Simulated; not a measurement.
Isomers of C3H7BS, relaxed with PBE0-D4/def2-TZVP; electronic energies, one conformer each and not always the lowest. Functionals use def2-TZVPP; CBS adds triple-zeta CCSD(T) − MP2 to the MP2 limit of def2-TZVPP and def2-QZVPP.

Problem. Order them by energy at frozen-core CCSD(T)/CBS, lowest first. (An estimate is asked.)
A. `CB(C)C=S`
B. `B/C=C(\C)S`
C. `B1CCCS1`
D. `BC(=C)SC`
E. `CBC(C)=S`
F. `SC1CBC1`
G. `BCC(C)=S`

Solution. C (0.0 kcal/mol), A (29.7 kcal/mol), E (34.1 kcal/mol), B (43.0 kcal/mol), G (46.4 kcal/mol), F (49.0 kcal/mol), D (50.5 kcal/mol).

Problem. How do ωB97M-V, B3LYP, B3LYP-D4, r2SCAN-D4 place them (kcal/mol, against `B1CCCS1`)? (An estimate is asked.)

Solution. The calculation gave: 
```
      isomer  ωB97M-V  B3LYP  B3LYP-D4  r2SCAN-D4
  `CB(C)C=S`     30.1   25.0      26.1       29.3
`B/C=C(\C)S`     43.2   37.3      37.9       41.6
  `BCC(C)=S`     46.9   42.6      43.4       47.2
   `SC1CBC1`     47.7   48.0      48.5       49.7
  `CBC(C)=S`     34.1   29.0      30.0       31.4
  `BC(=C)SC`     51.4   46.1      46.6       51.3
```

B3LYP here is the variant with VWN-RPA as its local correlation; programs differ in this.

Wall-clock times of runs on species here (12 atoms): PBE0-D4/def2-TZVPP single point (7 runs), 1.6 to 5.5 s each; PBE0-D4/def2-TZVP vibrational analysis, 5 min. They ran on 4 threads of Arm Neoverse V1 or Intel Xeon Platinum 8581C (where recorded). Some hosts were shared, so the times are rough. The program was a development build.
